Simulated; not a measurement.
Calculation: PBE0-D3(BJ)/def2-TZVP run with an electronic-structure code. In this run the bonds changed from the drawn structure [SiH2]=[Si]1C[SiH2]1. No frequencies were computed at this level; a stability line speaks of the orbitals, not of the geometry.

Input:
```yaml
crystal:
  periodic: [false, false, false]
  atoms:
    - { symbol: Si, position_ang: [2.094701, 0.271698, 0.459139] }
    - { symbol: Si, position_ang: [0.616183, 0.157376, -1.2093] }
    - { symbol: C, position_ang: [-0.827938, -1.039092, -0.582134] }
    - { symbol: Si, position_ang: [-1.439274, 0.700829, -0.196227] }
    - { symbol: H, position_ang: [2.691547, -0.120917, 1.766282] }
    - { symbol: H, position_ang: [3.204472, 1.129577, -0.002804] }
    - { symbol: H, position_ang: [-1.351582, -1.558989, -1.376462] }
    - { symbol: H, position_ang: [-0.669306, -1.718943, 0.246753] }
    - { symbol: H, position_ang: [-1.804975, 0.991864, 1.192106] }
    - { symbol: H, position_ang: [-2.51383, 1.186596, -1.06276] }
basis:
  gaussian: { orbitals: def2-tzvp }
hamiltonian:
  xc: pbe0
  dispersion: d3bj
relax:
  max_steps: 150
```

Output:

```
Functional definition: PBE0
1248 factors; their error is unknown
mean field evaluation 1: about -24746.2230 eV, gradient 5.6e1 eV
mean field evaluation 2: about -24706.4922 eV, gradient 1.0e2 eV
mean field evaluation 4: about -24753.3842 eV, gradient 1.5e1 eV
mean field evaluation 8: about -24754.2070 eV, gradient 3.1e-1 eV
mean field evaluation 16: about -24754.3021 eV, gradient 6.7e-4 eV
mean field -24754.30205488 eV, -909.7038214482 hartree, gradient 2.3e-5 eV, S^2 0.000000; 0 other end points of the search recorded, 0 dependent functions left out
reference -24754.30209035 eV, -909.7038227519 hartree; 27, 27 occupied and 151, 151 virtual orbitals, 1248 factors
relax step   1: F+E_penalty+E_count = -24754.56875618 eV  Δ(F+E_penalty+E_count) = +0.000e0 eV  max|allowed force component| = 1.085e0 eV/Å  Δτ_max = 0.0000 Å  (31 SCF iters, accepted)
these checks for a lower state are left out or cut short: starts, cluster_reference, orbital_swaps, neighbouring_geometries, increment
1248 factors; their error is unknown
mean field -24754.59447773 eV, -909.7145677897 hartree, gradient 9.3e-6 eV, S^2 0.000000; 0 other end points of the search recorded, 0 dependent functions left out
reference -24754.59451354 eV, -909.7145691059 hartree; 27, 27 occupied and 151, 151 virtual orbitals, 1248 factors
relax step   2: F+E_penalty+E_count = -24754.86322887 eV  Δ(F+E_penalty+E_count) = -2.945e-1 eV  max|allowed force component| = 4.264e-1 eV/Å  Δτ_max = 0.1949 Å  (34 SCF iters, accepted)
these checks for a lower state are left out or cut short: starts, cluster_reference, orbital_swaps, neighbouring_geometries, increment
1248 factors; their error is unknown
mean field evaluation 32: about -24754.7277 eV, gradient 1.6e-3 eV
mean field -24754.72769254 eV, -909.7194633436 hartree, gradient 9.8e-6 eV, S^2 0.000000; 0 other end points of the search recorded, 0 dependent functions left out
reference -24754.72772833 eV, -909.7194646590 hartree; 27, 27 occupied and 151, 151 virtual orbitals, 1248 factors
relax step   3: F+E_penalty+E_count = -24755.00058161 eV  Δ(F+E_penalty+E_count) = -1.374e-1 eV  max|allowed force component| = 3.353e-1 eV/Å  Δτ_max = 0.1949 Å  (34 SCF iters, accepted)
these checks for a lower state are left out or cut short: starts, cluster_reference, orbital_swaps, neighbouring_geometries, increment
1248 factors; their error is unknown
mean field -24754.83256332 eV, -909.7233172737 hartree, gradient 2.4e-5 eV, S^2 0.000000; 0 other end points of the search recorded, 0 dependent functions left out
reference -24754.83259860 eV, -909.7233185702 hartree; 27, 27 occupied and 151, 151 virtual orbitals, 1248 factors
relax step   4: F+E_penalty+E_count = -24755.10983970 eV  Δ(F+E_penalty+E_count) = -1.093e-1 eV  max|allowed force component| = 3.776e-1 eV/Å  Δτ_max = 0.1950 Å  (33 SCF iters, accepted)
these checks for a lower state are left out or cut short: starts, cluster_reference, orbital_swaps, neighbouring_geometries, increment
1248 factors; their error is unknown
mean field -24754.96827266 eV, -909.7283045002 hartree, gradient 2.6e-5 eV, S^2 0.000000; 0 other end points of the search recorded, 0 dependent functions left out
reference -24754.96830746 eV, -909.7283057790 hartree; 27, 27 occupied and 151, 151 virtual orbitals, 1248 factors
relax step   5: F+E_penalty+E_count = -24755.24936503 eV  Δ(F+E_penalty+E_count) = -1.395e-1 eV  max|allowed force component| = 4.620e-1 eV/Å  Δτ_max = 0.1950 Å  (32 SCF iters, accepted)
these checks for a lower state are left out or cut short: starts, cluster_reference, orbital_swaps, neighbouring_geometries, increment
1248 factors; their error is unknown
mean field -24755.13991774 eV, -909.7346123405 hartree, gradient 2.2e-5 eV, S^2 0.000000; 0 other end points of the search recorded, 0 dependent functions left out
reference -24755.13995184 eV, -909.7346135935 hartree; 27, 27 occupied and 151, 151 virtual orbitals, 1248 factors
relax step   6: F+E_penalty+E_count = -24755.41811229 eV  Δ(F+E_penalty+E_count) = -1.687e-1 eV  max|allowed force component| = 4.151e-1 eV/Å  Δτ_max = 0.1953 Å  (32 SCF iters, accepted)
these checks for a lower state are left out or cut short: starts, cluster_reference, orbital_swaps, neighbouring_geometries, increment
1248 factors; their error is unknown
mean field -24755.31382800 eV, -909.7410034247 hartree, gradient 1.1e-5 eV, S^2 0.000000; 0 other end points of the search recorded, 0 dependent functions left out
reference -24755.31386191 eV, -909.7410046710 hartree; 27, 27 occupied and 151, 151 virtual orbitals, 1248 factors
relax step   7: F+E_penalty+E_count = -24755.58832316 eV  Δ(F+E_penalty+E_count) = -1.702e-1 eV  max|allowed force component| = 4.612e-1 eV/Å  Δτ_max = 0.1936 Å  (32 SCF iters, accepted)
these checks for a lower state are left out or cut short: starts, cluster_reference, orbital_swaps, neighbouring_geometries, increment
1248 factors; their error is unknown
mean field evaluation 64: about -24755.3766 eV, gradient 2.3e-1 eV
mean field -24755.47298956 eV, -909.7468525040 hartree, gradient 1.7e-5 eV, S^2 0.000000; 0 other end points of the search recorded, 0 dependent functions left out
reference -24755.47302329 eV, -909.7468537435 hartree; 27, 27 occupied and 151, 151 virtual orbitals, 1248 factors
relax step   8: F+E_penalty+E_count = -24755.74754785 eV  Δ(F+E_penalty+E_count) = -1.592e-1 eV  max|allowed force component| = 2.879e-1 eV/Å  Δτ_max = 0.1952 Å  (32 SCF iters, accepted)
these checks for a lower state are left out or cut short: starts, cluster_reference, orbital_swaps, neighbouring_geometries, increment
1248 factors; their error is unknown
mean field -24755.53193287 eV, -909.7490186307 hartree, gradient 1.8e-5 eV, S^2 0.000000; 0 other end points of the search recorded, 0 dependent functions left out
reference -24755.53196647 eV, -909.7490198656 hartree; 27, 27 occupied and 151, 151 virtual orbitals, 1248 factors
relax step   9: F+E_penalty+E_count = -24755.80766620 eV  Δ(F+E_penalty+E_count) = -6.012e-2 eV  max|allowed force component| = 2.972e-1 eV/Å  Δτ_max = 0.1956 Å  (32 SCF iters, accepted)
these checks for a lower state are left out or cut short: starts, cluster_reference, orbital_swaps, neighbouring_geometries, increment
1248 factors; their error is unknown
mean field -24755.53106000 eV, -909.7489865535 hartree, gradient 1.4e-5 eV, S^2 0.000000; 0 other end points of the search recorded, 0 dependent functions left out
reference -24755.53109364 eV, -909.7489877898 hartree; 27, 27 occupied and 151, 151 virtual orbitals, 1248 factors
relax step  10: F+E_penalty+E_count = -24755.80660584 eV  Δ(F+E_penalty+E_count) = +1.060e-3 eV  max|allowed force component| = 3.711e-1 eV/Å  Δτ_max = 0.0453 Å  (32 SCF iters, rejected (line search))
these checks for a lower state are left out or cut short: starts, cluster_reference, orbital_swaps, neighbouring_geometries, increment
1248 factors; their error is unknown
mean field -24755.54450662 eV, -909.7494807076 hartree, gradient 1.0e-5 eV, S^2 0.000000; 0 other end points of the search recorded, 0 dependent functions left out
reference -24755.54454024 eV, -909.7494819432 hartree; 27, 27 occupied and 151, 151 virtual orbitals, 1248 factors
relax step  11: F+E_penalty+E_count = -24755.82009092 eV  Δ(F+E_penalty+E_count) = -1.242e-2 eV  max|allowed force component| = 9.597e-2 eV/Å  Δτ_max = 0.0220 Å  (32 SCF iters, accepted)
these checks for a lower state are left out or cut short: starts, cluster_reference, orbital_swaps, neighbouring_geometries, increment
1248 factors; their error is unknown
mean field evaluation 96: about -24755.5538 eV, gradient 2.4e-5 eV
mean field -24755.55381166 eV, -909.7498226616 hartree, gradient 2.4e-5 eV, S^2 0.000000; 0 other end points of the search recorded, 0 dependent functions left out
reference -24755.55384550 eV, -909.7498239052 hartree; 27, 27 occupied and 151, 151 virtual orbitals, 1248 factors
relax step  12: F+E_penalty+E_count = -24755.82891489 eV  Δ(F+E_penalty+E_count) = -8.824e-3 eV  max|allowed force component| = 3.568e-1 eV/Å  Δτ_max = 0.0998 Å  (32 SCF iters, accepted)
these checks for a lower state are left out or cut short: starts, cluster_reference, orbital_swaps, neighbouring_geometries, increment
1248 factors; their error is unknown
mean field -24755.56266679 eV, -909.7501480814 hartree, gradient 1.9e-5 eV, S^2 0.000000; 0 other end points of the search recorded, 0 dependent functions left out
reference -24755.56270086 eV, -909.7501493336 hartree; 27, 27 occupied and 151, 151 virtual orbitals, 1248 factors
relax step  13: F+E_penalty+E_count = -24755.83717368 eV  Δ(F+E_penalty+E_count) = -8.259e-3 eV  max|allowed force component| = 5.073e-2 eV/Å  Δτ_max = 0.0718 Å  (32 SCF iters, accepted)
these checks for a lower state are left out or cut short: starts, cluster_reference, orbital_swaps, neighbouring_geometries, increment
1248 factors; their error is unknown
mean field -24755.56325314 eV, -909.7501696295 hartree, gradient 9.8e-6 eV, S^2 0.000000; 0 other end points of the search recorded, 0 dependent functions left out
reference -24755.56328721 eV, -909.7501708814 hartree; 27, 27 occupied and 151, 151 virtual orbitals, 1248 factors
relax step  14: F+E_penalty+E_count = -24755.83774235 eV  Δ(F+E_penalty+E_count) = -5.687e-4 eV  max|allowed force component| = 2.527e-2 eV/Å  Δτ_max = 0.0158 Å  (33 SCF iters, accepted)
these checks for a lower state are left out or cut short: starts, cluster_reference, orbital_swaps, neighbouring_geometries, increment
1248 factors; their error is unknown
mean field -24755.56329423 eV, -909.7501711394 hartree, gradient 9.8e-6 eV, S^2 0.000000; 0 other end points of the search recorded, 0 dependent functions left out
reference -24755.56332831 eV, -909.7501723919 hartree; 27, 27 occupied and 151, 151 virtual orbitals, 1248 factors
relax step  15: F+E_penalty+E_count = -24755.83771493 eV  Δ(F+E_penalty+E_count) = +2.742e-5 eV  max|allowed force component| = 1.309e-2 eV/Å  Δτ_max = 0.0155 Å  (33 SCF iters, rejected (line search))
these checks for a lower state are left out or cut short: starts, cluster_reference, orbital_swaps, neighbouring_geometries, increment
1248 factors; their error is unknown
mean field -24755.56332739 eV, -909.7501723579 hartree, gradient 2.5e-5 eV, S^2 0.000000; 0 other end points of the search recorded, 0 dependent functions left out
reference -24755.56336145 eV, -909.7501736098 hartree; 27, 27 occupied and 151, 151 virtual orbitals, 1248 factors
relax step  16: F+E_penalty+E_count = -24755.83783231 eV  Δ(F+E_penalty+E_count) = -8.997e-5 eV  max|allowed force component| = 4.347e-3 eV/Å  Δτ_max = 0.0046 Å  (26 SCF iters, accepted)
1248 factors; their error is unknown
mean field evaluation 128: about -24735.6462 eV, gradient 7.9e1 eV
mean field -24755.56332739 eV, -909.7501723579 hartree, gradient 2.9e-5 eV, S^2 0.000000; 1 other end points of the search recorded, 0 dependent functions left out
reference -24755.56336145 eV, -909.7501736098 hartree; 27, 27 occupied and 151, 151 virtual orbitals, 1248 factors
Total energy: -24755.83786638 eV, -909.7602614798 hartree
Atom 0 at     1.602848     0.509893     0.196865 Å, force     0.001316     0.000715    -0.000076 eV/Å
Atom 1 at     0.759273    -0.580735    -1.653522 Å, force     0.003673     0.000485    -0.001446 eV/Å
Atom 2 at    -0.732123    -1.166365    -0.636496 Å, force     0.000677     0.004238    -0.001243 eV/Å
Atom 3 at    -0.802251     0.622356     0.026487 Å, force    -0.001080     0.000092     0.003702 eV/Å
Atom 4 at     1.690855     0.004691     1.599665 Å, force     0.000107    -0.000258     0.000023 eV/Å
Atom 5 at     2.485295     1.690003     0.016712 Å, force     0.000343    -0.000442     0.000244 eV/Å
Atom 6 at    -1.556839    -1.546122    -1.236873 Å, force    -0.004328    -0.004347     0.000067 eV/Å
Atom 7 at    -0.595531    -1.774812     0.261663 Å, force     0.000034    -0.001297     0.001010 eV/Å
Atom 8 at    -1.286259     0.628407     1.429647 Å, force     0.000086    -0.000231    -0.000744 eV/Å
Atom 9 at    -1.565270     1.612683    -0.769553 Å, force    -0.000828     0.001045    -0.001537 eV/Å
Dipole moment:    -0.103446    -0.145618     0.167425 e Å
```

Cost: very roughly 100 core-seconds.
